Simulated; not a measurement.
Sn, 50 electrons, occupied as [Kr] 4d9.75 5s2 5p2 6p0.25 (fractional occupations, a model configuration).

Method: Dirac Kohn-Sham, PBEsol, spin-unpolarised, spherical densities, point nucleus; open shells fill j = l - 1/2 first; computed with a radial shooting solver on a logarithmic mesh with Libxc functionals.

Energy parts (eV):
part                       energy
total                 -168058.401
kinetic                176955.297
electron-nucleus      -407915.316
Hartree                 67318.251
exchange-correlation    -4416.633

Orbitals (lengths in bohr, moments of r in powers of bohr; <r^-3> diverges for s and p1/2):
\begin{tabular}{lrrrrr}
orbital & occ. & eigenvalue (eV) & <r^2> & <r^-3> & small-component weight \\ \hline
1s1/2 & 2 & -28982.76 & 0.001143 & - & 3.37e-02 \\
2s1/2 & 2 & -4376.839 & 0.01853 & - & 7.13e-03 \\
2p1/2 & 2 & -4089.059 & 0.01377 & - & 7.16e-03 \\
2p3/2 & 4 & -3858.611 & 0.01507 & 4298 & 6.83e-03 \\
3s1/2 & 2 & -846.7386 & 0.1318 & - & 2.06e-03 \\
3p1/2 & 2 & -729.8431 & 0.1266 & - & 2.01e-03 \\
3p3/2 & 4 & -687.7618 & 0.1352 & 800.0 & 1.92e-03 \\
3d3/2 & 4 & -481.0117 & 0.1161 & 125.7 & 1.80e-03 \\
3d5/2 & 6 & -472.3214 & 0.1186 & 117.3 & 1.78e-03 \\
4s1/2 & 2 & -136.3310 & 0.7570 & - & 5.59e-04 \\
4p1/2 & 2 & -97.4039 & 0.8538 & - & 4.98e-04 \\
4p3/2 & 4 & -89.7791 & 0.9137 & 144.9 & 4.71e-04 \\
4d3/2 & 4 & -28.8281 & 1.396 & 15.69 & 3.26e-04 \\
4d5/2 & 5.75 & -27.7709 & 1.434 & 14.47 & 3.18e-04 \\
5s1/2 & 2 & -12.0542 & 6.282 & - & 7.53e-05 \\
5p1/2 & 2 & -5.1981 & 10.39 & - & 4.51e-05 \\
5p3/2 & 0 & -4.6924 & 11.37 & 9.468 & 4.12e-05 \\
6p1/2 & 0.25 & -0.4737 & 221.5 & - & 1.42e-06 \\
6p3/2 & 0 & -0.4622 & 228.7 & 0.2218 & 1.38e-06 \\
\end{tabular}

The highest occupied level is 6p1/2 at -0.474 eV. The configuration is held as typed, so some empty levels lie below it. Summed over all electrons, <r^2> = 111.8 bohr^2, which gives a Langevin (diamagnetic) susceptibility term of -88.5 x 10^-6 cm^3/mol. The density falls to 0.001 e/bohr^3 at r = 4.57 bohr.

Run time: the calculation behind this took 0.26 s of wall time on one thread (processor not recorded).
